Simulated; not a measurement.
Values are calculated unless marked as measured or tabulated.
Problem. Cf37+, configuration [Kr] 4d10 4f14 5s1. Level of theory: scalar-relativistic Kohn-Sham, BLYP, spin-polarised, spherical densities, finite nucleus; open shells are filled with parallel spins first (spin-orbit coupling, left out, can overturn this in heavy ions); Fermi nuclear charge, rms radius 5.84 fm (estimated from 0.836 A^(1/3) + 0.57 fm) (a radial shooting solver on a logarithmic mesh with Libxc functionals). Some entries of the table are withheld. Estimate them.

orbital,occ.,eigenvalue (eV),<1/r> (bohr^-1)
1s up,1,-136752.2,138.0
1s down,1,-136751.7,138.0
2s up,1,-27206.51,32.60
2s down,1,-27206.17,32.60
2p up,3,-22307.95,26.22
2p down,3,-22307.63,26.22
3s up,1,-7891.620,11.96
3s down,1,-7891.293,11.96
3p up,3,-6549.346,10.19
3p down,3,-6549.020,10.19
3d up,5,-5499.044,9.383
3d down,5,-5498.721,9.383
4s up,1,-2923.309,5.295
4s down,1,-2922.705,5.295
4p up,3,(1),4.598
4p down,3,(2),4.600
4d up,5,-2074.893,4.178
4d down,5,-2074.020,4.181
4f up,7,(3),3.869
4f down,7,(4),3.872
5s up,1,-1453.815,2.692
5s down,0,-1450.327,2.691

Solution. 
(1) 4p up eigenvalue (eV): -2479.300
(2) 4p down eigenvalue (eV): -2478.564
(3) 4f up eigenvalue (eV): -1666.214
(4) 4f down eigenvalue (eV): -1665.354

Timing: the run behind this took 0.23 s on one thread (processor not recorded).
